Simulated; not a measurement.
The gradient vanishes at this geometry of [BH3]+.

```xyz
4

B      0.0440    -0.1351     0.1870
H     -0.8231     0.1937    -0.7019
H      0.2668    -0.8133     1.1274
H      0.5123     0.7547    -0.6125
```
Charge +1, spin multiplicity 2.

### Question
Minimum or saddle, according to PBE-D3(BJ)/def2-TZVP, unrestricted as run?

### Answer
Minimum. Vibrational wavenumbers (cm⁻¹): 480, 838, 987, 1830, 2181, 2806. The finite-difference Hessian keeps the D3 coordination weights fixed. At this point <S²> = 0.75.
